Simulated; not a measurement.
All-electron atom: neutral ruthenium in [Kr] 4d6 5s1 5p1 (not the ground configuration). All-electron calculation, Dirac Kohn-Sham, PBE, spin-unpolarised, spherical densities, finite nucleus; open shells are shared between the two j in proportion to 2j + 1; Fermi nuclear charge, rms radius 4.4809 fm. Program: a radial shooting solver on a logarithmic mesh with Libxc functionals.

X-ray form factor f0, the Fourier transform of the density (f0(0) = 44):

| sin(theta)/lambda (1/angstrom) | f0 (electrons) |
|---|---|
| 0.05 | 42.879 |
| 0.1 | 40.402 |
| 0.15 | 37.614 |
| 0.2 | 34.869 |
| 0.25 | 32.274 |
| 0.3 | 29.886 |
| 0.4 | 25.843 |
| 0.5 | 22.764 |
| 0.6 | 20.424 |
| 0.8 | 16.900 |
| 1 | 13.956 |
| 1.25 | 10.828 |
| 1.5 | 8.528 |
| 2 | 6.111 |

Run time: the calculation behind this took 0.13 s (wall time) on one thread (processor not recorded).
